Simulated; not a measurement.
Values are calculated unless marked as measured or tabulated.
Numerical settings for the rutherfordium ion Rf2+, [Rn] 5f14 7s2. Level of theory: scalar-relativistic Kohn-Sham, PBE, spin-unpolarised, spherical densities, point nucleus (a radial shooting solver on a logarithmic mesh with Libxc functionals). The defaults (mesh step 0.008 in ln r, mesh end at 40 bohr or more with all orbitals vanishing there, Anderson mixing 0.5 over 9 steps, residual threshold near 1e-9 with the energy settled to 1e-9 hartree or 1e-11 of itself, here a cap of 54 iterations) give E = -38524.082 hartree and 7s at -20.356 eV in 15 iterations. Run on one thread of a shared host, so times are rough (Intel(R) Xeon(R) Platinum 8559C): 0.2 s of CPU time, 0.2 s wall, 15 iterations on 2626 mesh points. Changes against that run (0 stands for a change within the tolerance of the run):

| setting | iterations | converged | E (mhartree) | e(7s) (meV) | CPU (s) |
|---|---|---|---|---|---|
| mesh step in ln r 0.003 | 15 | yes | 0 | 0 | 0.5 |
| mesh step in ln r 0.12 | 4 | no | diverged | - | 0.01 |
| mesh step in ln r 0.03 | 15 | yes | +0.0353 | 0 | 0.06 |
| mesh end (bohr) 400 | 15 | yes | 0 | 0 | 0.22 |
| mesh end (bohr) 2 | 13 | level above zero | +1.65e+04 | +1.48e+05 | 0.15 |
| residual threshold 1e-05 | 12 | yes | 0 | 0 | 0.17 |
| residual threshold 0.01 | 11 | yes | 0 | +0.169 | 0.16 |
| mixing 0.2 | 19 | yes | 0 | 0 | 0.24 |
| linear mixing, mixing 1 | 54 | no | +5.83e+05 | +1.31e+04 | 1.8 |
| linear mixing, mixing 0.2 | 54 | no | -0.0153 | -0.0134 | 0.62 |
| mixing history 3 | 18 | yes | 0 | 0 | 0.22 |
| iteration cap 8 | 8 | no | +0.0143 | -1.96 | 0.12 |

Settled on a wrong energy, with an occupied level pushed above zero by the early mesh end: mesh end (bohr) 2 (+16.5 hartree). Apart from these: no run marked as converged misses the energy by more than 1 mhartree. A mesh that ends early acts as a hard wall.
